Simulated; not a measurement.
Values are calculated unless marked as measured or tabulated.
Species: the lawrencium ion Lr5+. Configuration: [Rn] 5f11 6f1 (not the ground configuration).

Code: a radial shooting solver on a logarithmic mesh with Libxc functionals. Model: Dirac Kohn-Sham, LDA (Slater exchange, Perdew-Wang correlation), spin-unpolarised, spherical densities, finite nucleus; open shells fill j = l - 1/2 first; Fermi nuclear charge, rms radius 5.95 fm (estimated from 0.836 A^(1/3) + 0.57 fm).

Energy parts (eV):
| part | energy |
|---|---|
| total | -1025895.74 |
| kinetic | 1349692.84 |
| electron-nucleus | -2728769.95 |
| Hartree | 368773.34 |
| exchange-correlation | -15591.97 |

Orbitals (lengths in bohr, moments of r in powers of bohr):
orbital  occ.  eigenvalue (eV)      <r^2>      <r>
1s1/2       2        -153218.7  0.0001873  0.01144
2s1/2       2        -29995.87   0.002703  0.04707
2p1/2       2        -29106.97   0.001801  0.03734
2p3/2       4        -22284.39   0.002954  0.04919
3s1/2       2        -7890.430    0.01762   0.1234
3p1/2       2        -7468.627    0.01558   0.1150
3p3/2       4        -5851.170    0.02158   0.1361
3d3/2       4        -5185.441    0.01595   0.1165
3d5/2       6        -4882.045    0.01751   0.1225
4s1/2       2        -2191.583    0.07994   0.2657
4p1/2       2        -1992.118    0.07840   0.2621
4p3/2       4        -1546.868     0.1036   0.3020
4d3/2       4        -1232.080     0.1001   0.2948
4d5/2       6        -1154.473     0.1076   0.3060
4f5/2       6        -739.3928    0.09569   0.2872
4f7/2       8        -717.4422    0.09910   0.2925
5s1/2       2        -571.6582     0.3204   0.5351
5p1/2       2        -487.0804     0.3383   0.5485
5p3/2       4        -367.4565     0.4466   0.6306
5d3/2       4        -243.3038     0.5268   0.6814
5d5/2       6        -225.5951     0.5689   0.7082
5f5/2       6         -85.3602     0.9460   0.8972
5f7/2       5         -82.3045     0.9911   0.9181
6s1/2       2        -139.1587      1.427    1.132
6p1/2       2        -111.4910      1.677    1.225
6p3/2       4         -88.8628      2.289    1.433
6f5/2       1         -27.5252      10.03    2.993
6f7/2       0         -27.2864      10.27    3.029

The highest occupied level is 6f5/2 at -27.525 eV. Summed over all electrons, <r^2> = 48.14 bohr^2, which gives a Langevin (diamagnetic) susceptibility term of -38.1 x 10^-6 cm^3/mol. The electron density at the nucleus is 1.567e+07 e/bohr^3. The density falls to 0.001 e/bohr^3 at r = 4.00 bohr.

Timing: the calculation behind this took 0.23 s of wall time on one thread (processor not recorded).
